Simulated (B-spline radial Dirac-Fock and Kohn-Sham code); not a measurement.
## Elastic and transport cross sections of thorium for electrons

The computed values come from a radial finite-basis atomic code: relativistic (Dirac) partial waves in the static field of the Dirac-Fock atom with Furness-McCarthy exchange, without polarisation or absorption potentials. σ_tr1 and σ_tr2 weight the cross section with 1 − P₁ and 1 − P₂ of cos θ; "backward" is the share scattered beyond 90°.

```tsv
energy (eV)	σ (a₀²)	σ_tr1 (a₀²)	σ_tr2 (a₀²)	σ/σ_tr1	backward (%)
2740	10.1	1.02	1.06	9.87	4.2
3000	9.59	0.917	0.973	10.5	3.9
3730	8.51	0.705	0.797	12.1	3.2
4660	7.51	0.533	0.645	14.1	2.6
5000	7.22	0.487	0.602	14.8	2.4
5350	6.95	0.446	0.563	15.6	2.2
6040	6.48	0.381	0.498	17.0	2.0
9260	5.04	0.213	0.314	23.6	1.3
10000	4.82	0.192	0.288	25.1	1.2
12800	4.15	0.136	0.216	30.6	0.95
13700	3.98	0.123	0.199	32.3	0.89
15400	3.70	0.104	0.172	35.6	0.80
20000	3.15	0.0714	0.124	44.1	0.61
20700	3.08	0.0679	0.119	45.4	0.59
21400	3.02	0.0647	0.114	46.7	0.57
22400	2.94	0.0605	0.107	48.5	0.55
22500	2.93	0.0601	0.106	48.7	0.54
25900	2.68	0.0489	0.0886	54.8	0.47
30000	2.44	0.0394	0.0729	62.0	0.40
33300	2.29	0.0338	0.0634	67.7	0.36
35900	2.18	0.0302	0.0573	72.2	0.33
47300	1.83	0.0200	0.0394	91.6	0.24
50000	1.77	0.0184	0.0365	96.1	0.23
60100	1.58	0.0140	0.0283	113	0.19
67300	1.47	0.0118	0.0242	125	0.16
87900	1.25	0.00791	0.0167	158	0.12
100000	1.16	0.00652	0.0139	178	0.10
102000	1.14	0.00633	0.0135	181	0.099
133000	0.983	0.00426	0.00933	231	0.071
200000	?	?	?	?	?
300000	0.660	0.00127	0.00298	519	0.024
```

Question: Fill in the row for 200 keV.

Answer: σ = 0.793 a₀², σ_tr1 = 0.00232 a₀², σ_tr2 = 0.00526 a₀², σ/σ_tr1 = 342, backward 0.042 %. The ratio σ/σ_tr1 is roughly the number of elastic collisions that randomise the direction.
